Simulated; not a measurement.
Values are calculated unless marked as measured or tabulated.
Ionisation of the berkelium ion Bk3+, [Rn] 5f8, to Bk4+, [Rn] 5f7, under several functionals. Dirac Kohn-Sham, spin-unpolarised, spherical densities, finite nucleus; open shells fill j = l - 1/2 first; a radial shooting solver on a logarithmic mesh with Libxc functionals.

| functional | E(Bk3+) (hartree) | Exc (hartree) | IE (eV) | -e(HOMO) (eV) | <r> HOMO (bohr) | IE error (eV) |
|---|---|---|---|---|---|---|
| revPBE | -32198.2445 | -528.4633 | 38.193 | 30.513 | 1.183 | +2.193 |
| BLYP | -32199.0383 | -529.2436 | 38.021 | 30.365 | 1.186 | +2.021 |
| RPBE | -32198.4749 | -528.6950 | 38.197 | 30.518 | 1.183 | +2.197 |

NIST Atomic Spectra Database: 36.0 eV (semi-empirical). Closest: BLYP. The Delta-SCF values span 0.18 eV, the total energies 0.79 hartree. The highest occupied level is 5f7/2. Spin polarisation and multiplet splitting are left out, so open shells lie too high by an amount that depends on their filling.

Beside tabulated values, note that spin-unpolarised runs miss the spin-polarisation part of the exchange energy of open shells.

Time and hardware: 6 timed runs behind this needed 0.21 s of wall time each, on one thread (processor not recorded).
